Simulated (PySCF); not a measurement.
³³S chemical shifts

- σ from GIAO-PBE0/pcSseg-1
- geometry: GFN2-xTB
- program: PySCF
- equivalent nuclei averaged, relativity neglected, single conformer, no solvent

Shieldings were converted by a linear fit to measured shifts: ³³S (scatter 33.3 ppm rms vs sulfate, solution or neat liquid). Occasional misses reach two or three times the rms, and more in compound classes unlike the fitted ones.

Task: Give the ³³S shifts of `CS(=O)(=O)/C=C\C1CCC1`, `C/C=C\[P@H](=S)CC#N`, `CC[C@@H]1C[C@H]2OCS[C@@H]1O2`.

Result: 
| compound | environment | δ (ppm) |
| --- | --- | --- |
| CS(=O)(=O)/C=C\C1CCC1 | sulfone sulfur | -40 |
| C/C=C\[P@H](=S)CC#N | sulfur bonded to P | -513 |
| CC[C@@H]1C[C@H]2OCS[C@@H]1O2 | sulfide sulfur | -238 |

Task: Order these by ³³S shift, lowest first.
A. CC[C@@H]1C[C@@H]2O[C@H]1OCS2
B. CCC1(N[SiH2]S)CC1
C. C[S@@](=O)CCC(C)(C)C
D. FC(F)C(=S)C(F)(F)F

Result: B (-541 ppm, sulfur bonded to Si, H), A (-240 ppm, sulfide sulfur), C (-16 ppm, sulfoxide sulfur), D (942 ppm, thione sulfur).

Cost: 7 timed runs behind this (PBE0/pcSseg-1 NMR shielding; inputs of 10 to 25 atoms) took 46 to 92 s of wall time each (median 54 s), on one thread of Arm Neoverse N1 or Arm Neoverse V1 (where recorded). Some hosts were shared with other jobs.
